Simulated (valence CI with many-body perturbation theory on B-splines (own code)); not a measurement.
Results of a calculation; reference values are marked as such.
Dy XLVI: what the settings do

Level of theory: configuration interaction combined with many-body perturbation theory (CI+MBPT): three valence electrons over a frozen Dirac-Fock core [Ar], radial functions for each j: 6 s, 6 p, 5 d, 5 f, 1 g, with the one-electron correlation potential Σ1, the two-electron term Σ2, the three-electron term Σ3, Breit, model QED; selected CI, second order for the rest, scaled by the run's own slope (own B-spline code, finite nucleus).

No measured spectrum was set against this ion. As an estimate, large intervals hold to a few tenths of a per cent, small ones and those within an open d or f shell to about a per cent. Only levels of the ground parity were solved; by the run's estimate the other parity begins above the list, which can be wrong where configurations are misplaced.

The reference run has the lowest level (3d3/2^3) J=3/2 and an ionisation energy of 3725.39 eV. Its largest variational space holds 2196 state functions.

Levels are named by their leading jj configuration (3d3/2^4 stands for four electrons in 3d with j = 3/2), which in mixed levels can hold well under half, so a name can repeat and another be missing. Letters in brackets count levels of one name in rising energy.

Changed runs:
A. Breit term on → off
B. averaging of valence orbitals over low configurations on → off
C. QED terms on → off
D. start configuration 3d3 → 3s3 (bad on purpose)

Excitation energies of the reference run in cm⁻¹, and shifts in cm⁻¹:

```csv
Level,Reference,A,B,C
(3d3/2^2 3d5/2) J=5/2 [a],287301,+9867,+143,-948
(3d3/2^2 3d5/2) J=3/2,334430,+8018,+2.0,-918
(3d3/2^2 3d5/2) J=7/2,355480,+15450,+20,-984
(3d3/2^2 3d5/2) J=9/2,360295,+17974,-23,-948
(3d3/2^2 3d5/2) J=1/2,370402,+9465,-72,-935
(3d3/2^2 3d5/2) J=5/2 [b],520851,+10228,-225,-1049
(3d3/2 3d5/2^2) J=7/2 [a],639076,+20584,+102,-1873
(3d3/2 3d5/2^2) J=9/2,668420,+25630,+70,-1910
(3d3/2 3d5/2^2) J=3/2 [a],704439,+16623,-17,-1890
(3d3/2 3d5/2^2) J=1/2,724490,+18134,-117,-1900
(3d3/2 3d5/2^2) J=11/2,737452,+29875,-80,-1904
(3d3/2 3d5/2^2) J=5/2 [a],744018,+17781,-107,-1822
Ionisation energy (eV),3725.39,+3.02,+0.036,-0.19
```

Run D: It gave no result: a shell was given more electrons than it holds. The program said: "a valence shell holds more than 4l+2 electrons".

Time and hardware: 4 of the runs behind this took 11 to 15 s of wall time each, on one thread of Intel Xeon 6975P-C (Granite Rapids). The hosts were shared with other jobs, which can slow a run.
